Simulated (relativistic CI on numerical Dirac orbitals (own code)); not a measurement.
Computed by Dirac-Coulomb-Breit CI, orbitals from a KLI potential per configuration, QED by a radiative potential, unscaled Slater integrals (own radial code, finite nucleus).

Configurations in the expansion (outside the closed core [Ar]): 3d¹⁰4s², 3d¹⁰4s4p, 3d¹⁰4p², 3d¹⁰4s4d, 3d¹⁰4s4f, 3d¹⁰4d², 3d¹⁰4f², 3d¹⁰4p4d, 3d¹⁰4p4f, 3d¹⁰4d4f, 3d¹⁰4s5s, 3d¹⁰4s5p, 3d¹⁰4s5d, 3d¹⁰4s5f, 3d¹⁰4s5g, 3d⁹4s²4p, 3d¹⁰4s6s, 3d¹⁰4s6p, 3d¹⁰4s6d, 3d¹⁰4s6f, 3d⁹4s²4d, 3d¹⁰4s7s, 3d⁹4s²4f, 3d⁹4s²5s, 3d⁹4s²5p, 3d⁹4s²5d. Double excitations out of closed p, d and f shells are left out; levels of such configurations are missing from the list, as are those of other unlisted configurations, and high levels can miss mixing partners. These lack a partner that the ground configuration has and come out too high: 3d⁹4s²4p, 3d⁹4s²4d, 3d⁹4s²4f, 3d⁹4s²5s, 3d⁹4s²5p.

At this charge energies of transitions that change n are usually good to better than 1 %, and those within a shell (Δn = 0) to a few per cent.

Outline of the computed level scheme of Og LXXXIX. Lowest level of each configuration: 3d¹⁰4s² ¹S0 at 0.00 eV; 3d¹⁰4s4p ³P°0 at 195.33 eV; 3d¹⁰4p² ³P0 at 445.50 eV; 3d¹⁰4s4d ³D1 at 1863.97 eV; 3d¹⁰4p4d ³F°2 at 2070.07 eV; 3d¹⁰4s4f ³F°2 at 2410.64 eV; 3d¹⁰4p4f ³G3 at 2625.51 eV; 3d¹⁰4d² ³F2 at 3742.59 eV; 3d¹⁰4s5s ³S1 at 3813.64 eV.

Some strong electric-dipole decays among the lowest 43 levels: 3d¹⁰4s5s ¹S0 → 3d¹⁰4s4p ¹P°1 (1.3e+14 s⁻¹); 3d¹⁰4d² ³P0 → 3d¹⁰4p4d ³D°1 (1.1e+14 s⁻¹); 3d¹⁰4s5s ³S1 → 3d¹⁰4s4p ³P°2 (1.1e+14 s⁻¹); 3d¹⁰4p² ¹S0 → 3d¹⁰4s4p ¹P°1 (9.7e+13 s⁻¹); 3d¹⁰4p4d ³D°1 → 3d¹⁰4p² ³P0 (7.7e+13 s⁻¹); 3d¹⁰4s4d ³D2 → 3d¹⁰4s4p ³P°1 (7.7e+13 s⁻¹); 3d¹⁰4p4d ³F°3 → 3d¹⁰4s4d ³D2 (6.8e+13 s⁻¹); 3d¹⁰4s4p ¹P°1 → 3d¹⁰4s² ¹S0 (6.7e+13 s⁻¹).

LS names give the leading component of a level, which can be under half, so a name can repeat, a term be missing and a line seem to break the LS rules.

Timing: the run behind this took 2.3 s (wall time) on one thread of Intel Xeon 6975P-C (Granite Rapids). The host was shared with other jobs.
